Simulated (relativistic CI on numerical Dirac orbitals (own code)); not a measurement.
Inner-shell lines of Og91+

These numbers are calculated, not measured: Dirac-Coulomb-Breit CI, orbitals from a KLI potential per configuration, model QED (radiative potential, 1s self-energy scaled to tabulated hydrogen-like ionisation energies up to Z = 110 and extrapolated), unscaled Slater integrals (own radial code, finite nucleus).

Configuration list (outside the closed core 1s2 2s2 3s2 3p6): 2p6 3d9, 2p5 3d10, 2p5 3d9 4s, 2p5 3d9 4d. Levels of other configurations are missing.

The table holds the strongest lines. The upper levels have an inner-shell vacancy. Auger decay, open to those above the ionisation limit, is not computed, and radiative decays to configurations outside the model are missing too. Absolute energies can be off by a few tenths of a per cent, so close lines can change order. LS names give the leading component, which can be well under half, for lower levels too. Brackets number the levels in order of energy.

| λ (Å) | Upper | Lower | A (s⁻¹) | gA (s⁻¹) |
| --- | --- | --- | --- | --- |
| 0.515829 | 2p5 3d10 2P°_3/2 [3] | 2p6 3d9 2D_5/2 [1] | 1.17e+16 | 4.68e+16 |
| 0.406643 | 2p5 3d9 4d 2D°_5/2 [36] | 2p6 3d9 2D_5/2 [1] | 1.17e+15 | 7.01e+15 |
| 0.406414 | 2p5 3d9 4d 2F°_7/2 [42] | 2p6 3d9 2D_5/2 [1] | 8.98e+14 | 7.18e+15 |
| 0.406165 | 2p5 3d9 4d 2P°_3/2 [47] | 2p6 3d9 2D_5/2 [1] | 3.86e+15 | 1.54e+16 |
| 0.406043 | 2p5 3d9 4d 2F°_7/2 [48] | 2p6 3d9 2D_5/2 [1] | 2.46e+15 | 1.97e+16 |
| 0.406039 | 2p5 3d9 4d 2D°_5/2 [49] | 2p6 3d9 2D_5/2 [1] | 3.38e+15 | 2.03e+16 |
| 0.405924 | 2p5 3d9 4d 2P°_1/2 [76] | 2p6 3d9 2D_3/2 [2] | 5.11e+15 | 1.02e+16 |
| 0.40589 | 2p5 3d9 4d 2F°_5/2 [78] | 2p6 3d9 2D_3/2 [2] | 3.25e+15 | 1.95e+16 |
| 0.405813 | 2p5 3d9 4d 2D°_3/2 [79] | 2p6 3d9 2D_3/2 [2] | 3.71e+15 | 1.48e+16 |
| 0.405808 | 2p5 3d9 4d 2F°_7/2 [51] | 2p6 3d9 2D_5/2 [1] | 1.56e+15 | 1.25e+16 |
| 0.405677 | 2p5 3d9 4d 2F°_5/2 [80] | 2p6 3d9 2D_3/2 [2] | 1.69e+15 | 1.02e+16 |
| 0.325344 | 2p5 3d10 2P°_1/2 [81] | 2p6 3d9 2D_3/2 [2] | 1.72e+16 | 3.45e+16 |
| 0.275794 | 2p5 3d9 4d 2F°_7/2 [93] | 2p6 3d9 2D_5/2 [1] | 1.62e+15 | 1.30e+16 |
| 0.275762 | 2p5 3d9 4d 2P°_3/2 [95] | 2p6 3d9 2D_5/2 [1] | 3.52e+15 | 1.41e+16 |
| 0.275751 | 2p5 3d9 4d 2F°_7/2 [96] | 2p6 3d9 2D_5/2 [1] | 2.75e+15 | 2.20e+16 |
| 0.275727 | 2p5 3d9 4d 2D°_5/2 [97] | 2p6 3d9 2D_5/2 [1] | 4.27e+15 | 2.56e+16 |
| 0.275726 | 2p5 3d9 4d 2D°_3/2 [110] | 2p6 3d9 2D_3/2 [2] | 1.91e+15 | 7.63e+15 |
| 0.275678 | 2p5 3d9 4d 4G°_5/2 [111] | 2p6 3d9 2D_3/2 [2] | 2.02e+15 | 1.21e+16 |
| 0.275606 | 2p5 3d9 4d 2F°_5/2 [113] | 2p6 3d9 2D_3/2 [2] | 2.36e+15 | 1.42e+16 |
| 0.275554 | 2p5 3d9 4d 2D°_3/2 [114] | 2p6 3d9 2D_3/2 [2] | 2.48e+15 | 9.91e+15 |

The run behind this needed 0.17 s (wall time) on one thread (processor not recorded).
